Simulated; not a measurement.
Reaction (cleavage of the Ga–Si bond): `[OH][Ga]([SH])[SiH2]F` + dimethylamine → `C[N](C)[Ga]([OH])[SH]` + `F[SiH3]`

Computed with an electronic-structure code on PBE0-D4/def2-TZVP structures; ΔE is electronic, products minus reactants. CBS: MP2 limit from def2 TZ/QZ plus the TZ coupled-cluster correction, frozen cores. This one scheme is used for every species. DFT in def2-TZVPP. B3LYP here is the variant with VWN-RPA as its local correlation; programs differ in this. For Ga outer-core shells are correlated without core-valence functions, which leaves a few kJ/mol of doubt a bond. Scalar relativity is left out up to krypton. Each species was taken in one conformer, which may not be the lowest.

(1) Is it downhill or uphill in electronic energy at CCSD(T)/CBS, and by how much? (Estimate.)

(2) What do these levels give: PBE-D4, B3LYP-D4, PBE0, MP2/def2-QZVPP, HF/CBS(def2), CCSD/CBS(def2)? (An estimate is asked.)

Largest T1 diagnostic among the species: 0.014.

Answers

(1) Computed: Downhill: ΔE = -7.2 kcal/mol.

(2) The program gave: PBE-D4 -1.3, B3LYP-D4 -4.5, PBE0 -1.7, MP2/def2-QZVPP -9.7, HF/CBS(def2) -6.4, CCSD/CBS(def2) -6.8 kcal/mol.

From PBE to PBE0 (25 % exact exchange), in def2-TZVPP and without D4, ΔE moves by −1.5 kcal/mol. In def2-TZVPP, CCSD(T) changes the Hartree–Fock value by −1.6 kcal/mol (the triples alone add −0.3 kcal/mol) and MP2 changes it by −3.8 kcal/mol.

Wall-clock times of runs on species here (5 to 14 atoms): PBE0-D4/def2-TZVPP single point (4 runs), 0.55 to 4.2 s each on 2 to 4 threads, plus one NVIDIA H100 GPU for one of the runs; PBE0-D4/def2-TZVP vibrational analysis (3 runs), 7.5 s to 2.2 min each on 2 to 4 threads. They ran on AMD EPYC 7R13 or Intel Xeon Platinum 8488C (where recorded). Some hosts and some GPUs were shared, so the times are rough. The program was a development build.
